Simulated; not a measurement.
Reaction (ligand exchange at a Zr–O bond): `C[O][Zr]([Cl])([Cl])[Cl]` + NH₃ → `[NH2][Zr]([Cl])([Cl])[Cl]` + CH₃OH

Computed with an electronic-structure code on PBE0-D4/def2-TZVP structures; ΔE is electronic, products minus reactants. CBS: MP2 limit from def2 TZ/QZ plus the TZ coupled-cluster correction, frozen cores. This one scheme is used for every species. DFT in def2-TZVPP. def2 core potentials past Kr. For Zr outer-core shells are correlated without core-valence functions, which leaves a few kJ/mol of doubt a bond. One conformer a species, not always the lowest.

```csv
level,ΔE (kcal/mol),difference from CCSD(T)/CBS
LDA (SPW92),20.6,-0.4
PBE0-D4,20.3,-0.7
r2SCANh-D4,20.9,-0.1
ωB97X-V,21.2,0.2
revPBE,20.2,-0.8
r2SCAN,21.0,0.0
r2SCANh,20.8,-0.2
BHLYP,21.1,0.1
CCSD/def2-SVP,23.2,2.2
CCSD(T)/def2-SVP,23.6,2.6
HF/def2-TZVPP,21.2,0.2
CCSD(T)/def2-TZVPP,21.6,0.6
HF/def2-QZVPP,21.4,0.4
MP2/def2-QZVPP,22.0,1.0
MP2/CBS(def2),21.6,0.6
CCSD/CBS(def2),20.6,-0.4
CCSD(T)/CBS,21.0,0
```

Largest T1 diagnostic among the species: 0.016.

Leaving LDA and LC-ωPBE aside and taking each functional with its dispersion term where it has one, the values, not all of them listed here, spread over 1.6 kcal/mol, from HSE06-D4 to B2PLYP. At CCSD(T), def2-SVP lies +2.6 kcal/mol from the extrapolated value and def2-TZVPP +0.6 kcal/mol.

CCSD(T)/CBS has its own doubt, a few kJ/mol and more with outer-core shells, so smaller differences from it don't rank the levels.

Wall-clock times of runs on species here (4 to 9 atoms): PBE0-D4/def2-TZVPP single point (4 runs), 0.46 to 17 s each; CCSD(T)/def2-TZVPP single point (4 runs), 1.6 s to 13 min each. They ran on 2 to 4 threads of various AMD EPYC, Arm Neoverse and Intel Xeon processors (where recorded). Some hosts were shared, and the program was a development build.
